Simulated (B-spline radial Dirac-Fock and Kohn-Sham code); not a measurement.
**Satellites and hypersatellites of the K lines of Ra⁵⁺**

System: radium as Ra⁵⁺, 1s2 2s2 2p6 3s2 3p6 3d10 4s2 4p6 4d10 4f14 5s2 5p6 5d10 6s2 6p3.

These are calculated numbers from a B-spline atomic structure program; the model is ΔSCF Dirac-Fock with Breit, self-energy and vacuum polarisation, finite nucleus, configuration average. Each two-hole energy is an average over J within one jj subconfiguration, not an observable level; in light atoms, where LS coupling holds, the j-resolved values are not observed lines, and for a K spectator the Kα1 hypersatellite is nearly forbidden. No correlation.

Lines without a spectator: Kα2 (K-L2) 85425.6 eV, Kα1 (K-L3) 88465.0 eV, Kβ3 (K-M2) 99419.8 eV, Kβ1 (K-M3) 100118.1 eV. Shifts in eV with one spectator hole (a dash: not computed, or left out as unreliable):

```csv
spectator hole,Kα2,Kα1,Kβ3,Kβ1
K (1s),+1295.8,+1441.6,+1691.9,+1726.8
L2 (2p1/2),+178.4,+254.4,–,+448.9
L3 (2p3/2),+108.7,+129.3,+293.3,–
M2 (3p1/2),–,+43.0,+74.8,+89.6
M3 (3p3/2),+17.95,–,+54.8,+57.3
M4 (3d3/2),+5.36,+2.51,–,–
M5 (3d5/2),-0.91,+4.39,–,–
```

Run: 59 s of CPU time on 1 thread of Neoverse-V1 (shared host), peak memory 0.63 GiB.
